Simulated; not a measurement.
Reaction: BSiH3F (SMILES FB[SiH2], doublet) → BSiH3F (SMILES [SiH3][B]F, doublet)
Each species at its own B3LYP-D3(BJ)/def2-TZVP minimum.

Property: isomerisation energy (electronic), in kcal/mol. UHF or UKS for unpaired electrons; spin-orbit terms are left out. CBS(X,Y): correlation extrapolated as X^-3, Hartree-Fock from the larger set. A bracket is a step between two methods taken in the basis named. Functionals run without relativity, which enters their misses. Double hybrids freeze cores in their MP2 part. 'core' is core correlation in cc-pwCVTZ (1s frozen past Ne), 'X2C' scalar relativity in cc-pVTZ-DK, both at CCSD(T).

CCSD(T)/CBS(cc-pV(T+d)Z,cc-pV(Q+d)Z) + [CCSDT(Q) - CCSD(T)]/cc-pV(D+d)Z + core + X2C gives 16.4 kcal/mol.

### Question
What does PBE/def2-TZVPD give here, and how do the other levels compare?

### Answer
PBE gives 17.5 kcal/mol, 1.1 kcal/mol above it. Differences of the others: r2SCAN/def2-TZVPD 0.3; B3LYP/def2-TZVPD 0.2; PBE0/def2-TZVPD 0.6; wB97M-V/def2-TZVPD 0.4; B2PLYP/def2-TZVPD 0.0; CCSD(T)/CBS(cc-pV(T+d)Z,cc-pV(Q+d)Z) + core + X2C 0.0 kcal/mol. Nearer than PBE: r2SCAN/def2-TZVPD, B3LYP/def2-TZVPD, PBE0/def2-TZVPD, wB97M-V/def2-TZVPD, B2PLYP/def2-TZVPD, CCSD(T)/CBS(cc-pV(T+d)Z,cc-pV(Q+d)Z) + core + X2C.
